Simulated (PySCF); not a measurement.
A species of formula C6H12O has this rotational fingerprint, computed with PBE0-D3(BJ)/def2-TZVP geometry optimisation, gas phase in PySCF:

| Quantity | Value |
| --- | --- |
| Rotational constants | A = 4340, B = 2238, C = 1626 MHz |
| Dipole components | \|μa\| = 1.47 D, \|μb\| = 0.07 D, \|μc\| = 0.96 D |
| Inertial defect | -31.45 u·Å² |
| κ | -0.55 |

Question: Which candidate fits, each taken in the one conformer that was computed?
A. `[CH3:1][O:2][CH:3]1[CH2:4][CH2:5][CH2:6][CH2:7]1` with C1–O2–C3–C4 71°, O2–C3–C4–C5 132°, C3–C4–C5–C6 -34°, C4–C5–C6–C7 42°, C5–C6–C7–C3 -34°
B. `[CH3:1][CH2:2][CH2:3][CH2:4][CH2:5][CH:6]=[O:7]` with C1–C2–C3–C4 179°, C2–C3–C4–C5 180°, C3–C4–C5–C6 -178°, C4–C5–C6–O7 1° (hexanal)
C. `[CH2:1]=[CH:2][O:3][CH2:4][CH2:5][CH2:6][CH3:7]` with C1–C2–O3–C4 0°, C2–O3–C4–C5 180°, O3–C4–C5–C6 179°, C4–C5–C6–C7 180° (butyl vinyl ether)
D. `[OH:1][CH:2]1[CH2:3][CH2:4][CH2:5][CH2:6][CH2:7]1` with H–O1–C2–C3 -65°, O1–C2–C3–C4 -179°, C2–C3–C4–C5 -55°, C3–C4–C5–C6 55°, C4–C5–C6–C7 -55°
E. `[CH3:1][C:2](=[O:3])[CH2:4][CH:5]([CH3:6])[CH3:7]` with C1–C2–C4–C5 -165°, C2–C4–C5–C6 69° (4-methyl-2-pentanone)

Answer: D. It is OC1CCCCC1, an asymmetric top. The candidates at the same level (rigid rotor, commonest isotopes):

| SMILES | A (MHz) | B (MHz) | C (MHz) | μa (D) | μb (D) | μc (D) | Δ (u·Å²) | point group | rotor |
| --- | --- | --- | --- | --- | --- | --- | --- | --- | --- |
| OC1CCCCC1 | 4340 | 2238 | 1626 | 1.47 | 0.07 | 0.96 | -31.45 | near Cs | asymmetric top |
| CCCCCC=O | 9942 | 873.9 | 823.5 | 1.33 | 2.28 | 0.02 | -15.45 | – | near-prolate asymmetric top |
| CC(=O)CC(C)C | 4780 | 1504 | 1346 | 0.22 | 2.29 | 1.30 | -66.31 | C1 | near-prolate asymmetric top |
| COC1CCCC1 | 5442 | 1867 | 1561 | 0.15 | 0.88 | 0.66 | -39.72 | C1 | asymmetric top |
| C=COCCCC | 10554 | 938.8 | 880.9 | 0.90 | 0.59 | 0.00 | -12.50 | Cs | near-prolate asymmetric top |

`CCCCCC=O` has A 129 % too high; `CC(=O)CC(C)C` has B 33 % too low; `COC1CCCC1` has A 25 % too high; `C=COCCCC` has A 143 % too high. No structure here is proved a minimum.

Timing: 5 timed runs behind this (PBE0-D3(BJ)/def2-TZVP geometry optimisation; inputs of 19 atoms) needed 81 s to 18 min of wall time each (median 11 min), on 2 threads of AMD EPYC 9R45 or Intel Xeon at 2.5 GHz. The hosts were shared, so the times are rough.
